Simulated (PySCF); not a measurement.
**Finite-field polarisability of Si²⁺ (silicon, charge +2)**

[Ne] 3s2, closed-shell 1S. Calculation: PySCF 2.14, in aug-cc-pCVTZ-DK (8s7p5d3f, 75 functions); the spin-free X2C one-electron Hamiltonian (Gaussian nucleus). Frozen: [Ne]. Energy changes in a uniform field (μhartree):

```
axis  F (au)        HF       MP2      CCSD   CCSD(T)
   x   0.004   -99.358   -96.525   -95.386   -95.386
   x   0.008  -397.450  -386.121  -381.568  -381.568
```

(1) Derive α along x at CCSD(T) from the two fields.

(2) And the mean polarisability at each level?

Answers

(1) With ΔE = −αF²/2 − γF⁴/24, α = −(16 ΔE(F) − ΔE(2F))/(6F²) = 11.92 bohr³.

(2) HF 12.42, MP2 12.07, CCSD 11.92, CCSD(T) 11.92 bohr³.
